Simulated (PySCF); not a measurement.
palladium atom (Pd), singlet (core potentials on Pd).

Here is a job for PySCF.
```python
from pyscf import gto, scf, dft, tdscf

mol = gto.M(
    atom='''
Pd    0.00000000    0.00000000    0.00000000
''',
    basis='def2-svpd',
    ecp={'Pd': 'def2-svpd'},
    verbose=4,
)

mf = dft.RKS(mol)
mf.xc = 'pbe0'
mf.kernel()
td = mf.TDDFT()
td.nstates = 5
td.kernel()
td.analyze(verbose=3)
```

Problem. Give the HOMO energy at the level PySCF with PBE0/def2-SVPD, TDDFT.

Solution. -5.10 eV

Problem. What lowest singlet excitation energy (triplets not sought) does PBE0/def2-SVPD, TDDFT give?

Solution. 1.09 eV

Problem. What is the computed HOMO-LUMO gap (PBE0/def2-SVPD, TDDFT)?

Solution. 3.02 eV

Problem. What is the computed number of basis functions (PBE0/def2-SVPD, TDDFT)?

Solution. 34

Problem. What total energy does PBE0/def2-SVPD, TDDFT give?

Solution. -127.825125 Ha
